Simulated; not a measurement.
Results of a calculation; reference values are marked as such.
Valence configurations of neutral moscovium (all share [Rn]). Code: a radial shooting solver on a logarithmic mesh with Libxc functionals. Model: scalar-relativistic Kohn-Sham, PBEsol, spin-polarised, spherical densities, finite nucleus; open shells are filled with parallel spins first (spin-orbit coupling, left out, can overturn this in heavy ions); Fermi nuclear charge, rms radius 6.1 fm (estimated from 0.836 A^(1/3) + 0.57 fm). Energies are relative to 5f14 6d10 7s2 7p3; eigenvalues in eV for spin up.

| valence | E (eV) | moment (Bohr magnetons) | e(5f) | e(6d) | e(7p) | e(7s) |
|---|---|---|---|---|---|---|
| 5f14 6d10 7s2 7p3 | 0.000 | 3 | -111.69 | -21.676 | -4.825 | -18.794 |
| 5f14 6d10 7s1.5 7p3.5 | 7.350 | 3 | -112.91 | -22.800 | -5.227 | -19.659 |
| 5f14 6d10 7s1 7p4 | 14.787 | 3 | -114.09 | -23.894 | -5.611 | -20.498 |
| 5f14 6d9 7s1.5 7p4.5 | 26.950 | 3 | -117.67 | -26.448 | -6.028 | -21.860 |
| 5f14 6d8 7s2 7p5 | 40.152 | 3 | -121.26 | -28.983 | -6.418 | -23.181 |
| 5f13 6d10 7s2 7p4 | 113.68 | 3 | -124.21 | -26.534 | -5.676 | -21.281 |
| 5f13 6d10 7s1 7p5 | 129.79 | 3 | -126.49 | -28.620 | -6.375 | -22.849 |
| 5f12 6d10 7s2 7p5 | 237.62 | 3 | -136.80 | -31.374 | -6.424 | -23.630 |
| 5f12 6d9 7s2 7p6 | 263.67 | 3 | -141.61 | -34.986 | -7.120 | -25.669 |

A standard periodic table (an extrapolation for this element) lists [Rn] 5f14 6d10 7s2 7p3 as the ground configuration; this level of theory agrees among the configurations tried. The energies are those of spherical high-spin densities, not of single terms.

Cost: 9 timed runs behind this took 0.48 to 0.51 s of wall time each (median 0.5 s), on one thread (processor not recorded).
